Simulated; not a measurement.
One start relaxed at several levels (unnamed code in def2-TZVP; correlated levels with the program's default frozen cores; the program runs unrestricted): FeH2, multiplicity 7.

```xyz
3

Fe    -0.0193    -0.0205    -0.2847
H      1.6147    -0.0139     0.1500
H     -1.5954     0.0343     0.1347
```
Charge 0, spin multiplicity 7.

CCSD(T) started from a stationary point reached with PBE0/def2-TZVP. Bonds are judged by distance (1.2 times the sum of covalent radii, 1.32 for bridging hydrogen, 1.5 where pieces are held stiffly; atoms across a flat four-ring of two O, N, S or halogen bridges, and doubly bridged s-block atoms, are not joined).

The multiplicity alone is fixed; the levels may sit in different spatial states.

```tsv
level	first stationary point	lowering from it (kcal/mol)	final structure	point group	Fe–H bonds (Å)	lowest mode (cm⁻¹)	rough cost (core-s, shared machine)
PBE	minimum	0.0	same bonds, bent, 81°	C2v	1.698	504	40
r2SCAN	minimum	0.0	same bonds, bent, 81°	C2v	1.677	530	50
B3LYP (VWN5)	minimum	0.0	same bonds, bent, 80°	C2v	1.703	510	40
PBE0	minimum	0.0	same bonds, bent, 76°	C2v	1.689	485	40
CCSD(T)	minimum	0.0	…	C2v	…	…	200 (from a pre-relaxed start)
```

Estimate the withheld CCSD(T) entries.


- CCSD(T), final structure: same bonds, bent, 85°
- CCSD(T), Fe–H bonds (Å): 1.656
- CCSD(T), lowest mode (cm⁻¹): 617

PBE: At this level the state lies 61.4 kcal/mol above the end found at multiplicity 5.
PBE, r2SCAN, B3LYP (VWN5), PBE0: At the end point <S²> = 12.00.
r2SCAN: At this level the state lies 53.5 kcal/mol above the end found at multiplicity 5.
B3LYP (VWN5): At this level the state lies 63.8 kcal/mol above the end found at multiplicity 5.
PBE0: At this level the state lies 59.9 kcal/mol above the end found at multiplicity 5.
CCSD(T): At this level the state lies 57.1 kcal/mol above the end found at multiplicity 5.
CCSD(T): At the end point <S²> of the reference = 12.02.
CCSD(T): Frozen core orbitals: 5, fewer than the noble-gas cores hold.
